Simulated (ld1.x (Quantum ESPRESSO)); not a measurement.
## Configuration tests for Mn (Z = 25) (TM)

* Element: Mn (Z = 25)
* Generator: ld1.x (Quantum ESPRESSO) 7.5
* Type: norm-conserving Troullier–Martins (Kleinman–Bylander form)
* Functional: PBE
* Relativity: scalar-relativistic
* Frozen core: [Ne] 3s2
* Valence charge: 13
* Reference configuration: 3p6 3d5 4s2 4p0
* Partial waves: 4s (bound): rc 2.15 bohr; 3p (bound): rc 0.90 bohr; 3d (bound): rc 1.10 bohr
* Local potential: all-electron potential smoothed inside 1.40 bohr (lloc = -2)
* Core correction: none

Energies are relative to the spin-unpolarised reference configuration 3p6 3d5 4s2 4p0; without spin polarisation the order of configurations can differ from experiment. Not all tests gave a result: 1 of 7 tests not solved or not reliable. Left out of the table: 3p6 3d4 4s2 4p0 (solver errors, printed error -242 eV).

```
valence configuration  charge  ΔE all-electron (eV)  error AE − PS (meV)
      3p6 3d5 4s1 4p0      +1                 8.416                 +3.4
      3p6 3d5 4s0 4p0      +2                24.015                  -21
      3p6 3d4 4s0 4p0      +3                56.534                 +107
      3p6 3d3 4s0 4p0      +4               107.296                 +180
      3p6 3d6 4s0 4p0      +1                 6.813                 -128
      3p6 3d5 4s0 4p2       0                 7.930                 -115
```

Levels in the configuration 3p6 3d6 4s0 4p0:

```tsv
level	all-electron (eV)	pseudo (eV)
3p	-57.861	-57.704
3d	-10.705	-10.634
```

These tests converged, but a pseudo level misses the all-electron one widely, so the file describes the atom poorly there or has found another state: 3p6 3d4 4s0 4p0: empty 4s by 5.7 eV (a node warning on the way). ld1.x printed “convergence not achieved” for 1 of the counted tests; its residual had stalled under 1e-8, short of the target of 1e-14.

Run time: the run behind this took 2.5 s (wall time) on one thread (processor not recorded).
